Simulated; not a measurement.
Reactions of F2HHfIO, SMILES `[OH][Hf]([F])([F])[I]`.

Computed with an electronic-structure code on PBE0-D4/def2-TZVP structures; ΔE is electronic, products minus reactants. CCSD(T)/CBS adds triple-zeta CCSD(T) − MP2 to the extrapolated MP2 energy (def2 sets, frozen cores). This one scheme is used for every species. Functionals use def2-TZVPP. def2 core potentials past Kr. For Br, Hf, I, Nb outer-core shells are correlated without core-valence functions, which leaves a few kJ/mol of doubt a bond. Scalar relativity is left out up to krypton. One conformer a species, not always the lowest.

```
                                                                                                         reaction  r2SCAN-D4 (eV)
                                    `[OH][Hf]([F])([F])[I]` + `CC(=N)CBr` → `[OH][Hf]([F])([F])[Br]` + `CC(=N)CI`           -0.24
                             `[OH][Hf]([F])([F])[I]` + `ClC[SiH](Cl)I` → `[F][Hf]([F])([I])[I]` + `O[SiH](Cl)CCl`           -0.33
                                                   `[OH][Hf]([F])([F])[I]` + H₂O → `[OH][Hf]([OH])([F])[I]` + H–F            0.51
`[OH][Hf]([F])([F])[I]` + `[OH][Nb]([OH])([F])([F])[F]` → `[OH][Hf]([OH])([F])[I]` + `[OH][Nb]([F])([F])([F])[F]`            0.11
                                                    `[OH][Hf]([F])([F])[I]` + H₂O → `[OH][Hf]([OH])([F])[F]` + HI            0.22
                                                     `[OH][Hf]([F])([F])[I]` + H–F → `[OH][Hf]([F])([F])[F]` + HI           -0.33
```

(1) Give the CCSD(T)/CBS values in the same order. (An estimate is asked.)

Largest T1 diagnostic: 0.020, for `[OH][Nb]([F])([F])([F])[F]`.

Results:

(1) The calculation gave: -0.28, -0.29, 0.42, 0.12, 0.25, -0.21 eV.

Wall-clock times of runs on species here (2 to 11 atoms): PBE0-D4/def2-TZVPP single point (15 runs), 0.15 to 17 s each; r2SCAN-D4/def2-TZVPP single point (15 runs), 0.45 to 16 s each; PBE0-D4/def2-TZVP relaxation (15 runs), 0.76 to 99 s each; PBE0-D4/def2-TZVP vibrational analysis (13 runs), 0.8 s to 3.2 min each; CCSD(T)/def2-TZVPP single point (15 runs), 0.25 s to 5.6 min each. They ran on 2 to 4 threads of various AMD EPYC, Arm Neoverse and Intel Xeon processors (where recorded). Some hosts were shared with other jobs. The program was a development build.
